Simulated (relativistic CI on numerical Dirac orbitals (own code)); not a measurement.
# U60+: computed level list

Method of calculation: Dirac-Coulomb-Breit CI, separate exchange-only KLI orbitals for each configuration, QED by a radiative potential, unscaled Slater integrals (own radial code, finite nucleus).

CI space (outside the closed core [Ar] 3d10): 4s2.4p2, 4s.4p3, 4s2.4p.4d, 4p4, 4s2.4d2, 4s2.4p.4f, 4s.4p2.4d, 4s2.4f2, 4s.4p2.4f, 4p2.4d2, 4s2.4d.4f, 4p3.4d, 4s.4p.4d2, 4p2.4f2, 4p3.4f, 4s.4p.4d.4f, 4s.4p.4f2, 4p2.4d.4f, 4s2.4d.5s, 4s2.4p.5s, 4s2.4f.5s, 4s2.4p.5p, 4p3.5s, 4s.4p.4d.5s, 4s2.4p.5d, 4s.4p2.5s, 4s.4p.4f.5s, 4p2.4d.5s, 4s2.4p.5f, 4s.4p2.5p, 4s2.4p.5g, 4p2.4f.5s, 4s.4p2.5d, 4s2.5s2, 4s.4p2.5f, 4s2.4p.6s. Levels of other configurations are missing.

The lowest level is 4s2.4p2 3P_0, with 68 % of that term; Hund's rules for 4s2.4p2 give 3P with J = 0, in agreement.

```
No.      Configuration  Term  J  E (10³ cm⁻¹)    %  Next component (%)  Landé g
  1            4s2.4p2    3P  0           0.0   68               32 1S         
  2            4s2.4p2    3P  1        2462.4  100                        1.493
  3            4s2.4p2    1D  2        2509.7   65               35 3P    1.163
  4        4s.4p3(2P°)   3P°  2        3646.1   48              26 5S°    1.520
  5        4s.4p3(2D°)   3D°  1        3811.0   30              28 1P°    1.102
  6          4s2.4p.4d   3F°  2        4222.9   75              20 1D°    0.754
  7          4s2.4p.4d   3D°  1        4445.6   49              29 1P°    0.846
  8          4s2.4p.4d   3P°  2        4848.7   47              34 3D°    1.287
  9          4s2.4p.4d   3F°  3        4859.1   50              27 1F°    1.107
 10            4s2.4p2    3P  2        5008.8   65               34 1D    1.318
 11            4s2.4p2    1S  0        5111.7   68               31 3P         
 12  4s.4p2(1S)<2S>.4d    3D  1        5423.2   46               37 5F    0.456
 13  4s.4p2(1S)<2S>.4d    3D  2        5468.1   30               17 5F    1.124
 14  4s.4p2(1S)<2S>.4d    3D  3        6019.2   36               19 5D    1.340
 15        4s.4p3(2D°)   3D°  2        6057.6   49              47 5S°    1.549
 16  4s.4p2(3P)<4P>.4d    3F  2        6111.1   27               25 3D    1.032
 17        4s.4p3(2D°)   3D°  3        6161.1   97     2 4s2.4p.4d 3F°    1.319
 18        4s.4p3(2P°)   3P°  0        6223.9   95     5 4s2.4p.4d 3P°         
 19        4s.4p3(2P°)   3P°  1        6315.2   43              18 3D°    1.298
 20        4s.4p3(2D°)   1D°  2        6330.4   70              14 3D°    1.084
 21        4s.4p3(4S°)   3S°  1        6349.5   37              25 3D°    1.341
 22          4s2.4p.4f    3G  3        6743.1   72               19 1F    0.817
 23          4s2.4p.4f    3F  2        6813.7   46               31 1D    0.876
 24          4s2.4p.4d   3D°  2        6873.9   49              21 1D°    1.051
 25          4s2.4p.4d   3F°  3        6889.6   47              37 1F°    1.082
 26          4s2.4p.4d   3P°  0        6894.0   95        5 4s.4p3 3P°         
 27          4s2.4p.4d   3P°  1        6894.5   54              36 3D°    1.100
 28          4s2.4p.4f    3D  3        6942.4   52               30 3F    1.196
 29          4s2.4p.4f    3G  4        6944.9   42               31 1G    1.079
 30          4s2.4p.4d   3F°  4        7263.6   99                        1.242
 31          4s2.4p.4d   3P°  2        7326.2   44              41 1D°    1.230
 32          4s2.4p.4d   3D°  3        7463.9   62              35 1F°    1.206
 33          4s2.4p.4d   1P°  1        7500.2   63              24 3P°    1.069
 34                4p4    3P  2        7506.1   58               28 1D    1.302
 35                4p4    1S  0        7597.7   55               30 3P         
 36  4s.4p2(3P)<4P>.4d    5D  0        7776.7   80               14 3P         
 37  4s.4p2(3P)<4P>.4d    5D  1        7777.9   51               23 5F    1.127
 38  4s.4p2(3P)<4P>.4d    5F  2        7785.4   43               21 3F    1.078
 39  4s.4p2(3P)<4P>.4d    5F  3        7817.1   43               36 3F    1.128
 40  4s.4p2(1D)<2D>.4d    3G  4        7913.0   32               28 3F    1.158
 41  4s.4p2(1S)<2S>.4f   3F°  2        7957.4   44              34 5G°    0.639
 42  4s.4p2(1S)<2S>.4f   3F°  3        7969.7   29              15 5G°    1.063
 43  4s.4p2(3P)<2P>.4d    3F  2        7995.9   63               12 3P    0.915
 44  4s.4p2(3P)<4P>.4d    3D  3        8034.1   31               18 1F    1.228
 45  4s.4p2(1D)<2D>.4d    3P  1        8042.6   21               17 3D    1.342
 46  4s.4p2(1D)<2D>.4d    3D  2        8054.4   30               22 3P    1.378
 47  4s.4p2(3P)<2P>.4d    3D  1        8069.5   39               19 5P    1.148
 48  4s.4p2(1D)<2D>.4d    3G  3        8074.7   39               23 3F    0.993
 49  4s.4p2(1S)<2S>.4f   3F°  4        8128.6   38              19 5D°    1.255
 50  4s.4p2(3P)<4P>.4f   3G°  3        8169.3   26              24 3F°    1.008
 51  4s.4p2(1D)<2D>.4d    3D  1        8214.0   44               22 3P    0.976
 52  4s.4p2(3P)<2P>.4d    3F  2        8248.1   33               22 1D    0.987
 53  4s.4p2(1D)<2D>.4d    3P  0        8248.7   72               13 1S         
 54  4s.4p2(3P)<4P>.4d    5D  4        8271.3   47               34 5F    1.386
 55  4s.4p2(1D)<2D>.4d    3G  5        8390.9   61               38 5F    1.267
 56  4s.4p2(3P)<4P>.4d    3P  2        8399.4   36               16 5P    1.372
 57  4s.4p2(3P)<4P>.4d    3F  3        8463.9   42               18 5P    1.261
 58  4s.4p2(1D)<2D>.4d    3D  3        8515.1   61               11 1F    1.300
 59  4s.4p2(3P)<4P>.4d    3P  1        8520.2   38               30 3D    1.155
 60  4s.4p2(1D)<2D>.4d    1G  4        8539.1   41               38 3F    1.154
 61  4s.4p2(1D)<2D>.4d    1D  2        8546.5   33               20 3P    1.105
 62  4s.4p2(3P)<2P>.4d    3D  3        8595.8   42               27 3F    1.235
 63  4s.4p2(3P)<2P>.4d    3F  4        8613.7   55               29 3G    1.169
 64  4s.4p2(3P)<4P>.4d    3D  1        8623.5   40               30 1P    0.914
 65  4s.4p2(1D)<2D>.4d    3S  1        8693.1   29               27 3P    1.346
 66  4s.4p2(3P)<4P>.4d    3P  0        8699.6   49               41 1S         
 67  4s.4p2(1D)<2D>.4d    3D  2        8707.4   43               23 1D    1.156
 68  4s.4p2(1D)<2D>.4d    1F  3        8723.9   44               31 3F    1.064
 69        4s.4p3(2P°)   3P°  2        8742.4   50              18 5S°    1.455
 70            4s2.4d2    3F  2        8743.7   58               15 1D    0.852
```

Energies count from the lowest computed level; ° marks odd parity. Percentages are summed over parent terms; the parents shown are those of the largest component, closed shells are left out there, and <> holds an intermediate term.

The mean weight of the leading LS term, summed over parents, in these 70 levels is 51 %, and that of the leading jj configuration (from the same eigenvectors) 96 %, so the LS labels are nominal.

At this charge energies of transitions that change n are usually good to better than 1 %, and those within a shell (Δn = 0) to a few per cent.

LS names give the leading component of a level, which can be under half, so a name can repeat, a term be missing and a line seem to break the LS rules.

Timing: the calculation behind this needed 3.2 s of wall time on one thread (processor not recorded).
